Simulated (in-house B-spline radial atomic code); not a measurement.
The outermost shell (largest non-relativistic mean radius) with and without relativity; Dirac values are averaged over j. Computed with a radial B-spline atomic code at the basis-set limit: non-relativistic Hartree-Fock and Dirac-Hartree-Fock, averages of the configuration (point nuclei without relativity, finite nuclei with it).

```tsv
ion	configuration	outermost shell	radius non-relativistic (bohr)	radius Dirac (bohr)	radius change (%)	level non-relativistic (eV)	level Dirac (eV)	spin-orbit splitting (eV)
Sc	[Ar] 3d1 4s2	4s	3.9597	3.938	-0.54799	-5.717	-5.7531	-
Lu	[Xe] 4f14 5d1 6s2	6s	4.2588	3.9025	-8.3656	-5.411	-6.0544	-
Lr	[Rn] 5f14 7s2 7p1	7p	5.2528	5.2835	0.58434	-4.155	-3.8426	0.96421
```

Time and hardware: 6 timed runs behind this took 0.06 to 3.3 s of wall time each (median 0.97 s), on one thread (processor not recorded).
